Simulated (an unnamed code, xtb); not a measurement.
One start relaxed at several levels (xtb for GFN2-xTB, else the unnamed code in def2-TZVP; the unnamed code runs unrestricted): [diboron tetrachloride]+ (intended: bonds Cl1–B2, B2–Cl3, B2–B4, B4–Cl5, B4–Cl6), torsions set: Cl1-B2-B4-Cl5 = -60 deg.

```xyz
6

Cl     1.6151    -1.0998     1.1813
B      0.0927    -0.6846     0.4977
Cl    -1.2283    -1.7224     0.8665
B     -0.0940     0.6879    -0.4975
Cl     0.2525     2.2695     0.0775
Cl    -0.6381     0.5491    -2.1255
```
Charge +1, spin multiplicity 2.

Bonds are judged by distance (1.2 times the sum of covalent radii, 1.32 for bridging hydrogen, 1.5 where pieces are held stiffly; atoms across a flat four-ring of two O, N, S or halogen bridges, and doubly bridged s-block atoms, are not joined).

The multiplicity alone is fixed; the levels may sit in different spatial states.

```json
[
 {"level": "GFN2-xTB", "first stationary point": "minimum", "lowering from it (kcal/mol)": "0.0", "final structure": "same bonds", "point group": "D2d", "B–B bonds (Å)": "1.867", "B–Cl bonds (Å)": "1.671", "lowest mode (cm⁻¹)": "24", "rough cost (core-s, shared machine)": "-"},
 {"level": "PBE", "first stationary point": "minimum", "lowering from it (kcal/mol)": "0.0", "final structure": "same bonds", "point group": "D2d", "B–B bonds (Å)": "1.846", "B–Cl bonds (Å)": "1.696", "lowest mode (cm⁻¹)": "48", "rough cost (core-s, shared machine)": "200"},
 {"level": "PBE0", "first stationary point": "minimum", "lowering from it (kcal/mol)": "0.0", "final structure": "same bonds", "point group": "D2d", "B–B bonds (Å)": "1.879", "B–Cl bonds (Å)": "1.680", "lowest mode (cm⁻¹)": "47", "rough cost (core-s, shared machine)": "400"}
]
```

GFN2-xTB: This xTB method has no spin polarisation; the multiplicity only sets the occupations.
PBE, PBE0: At the end point <S²> = 0.75.
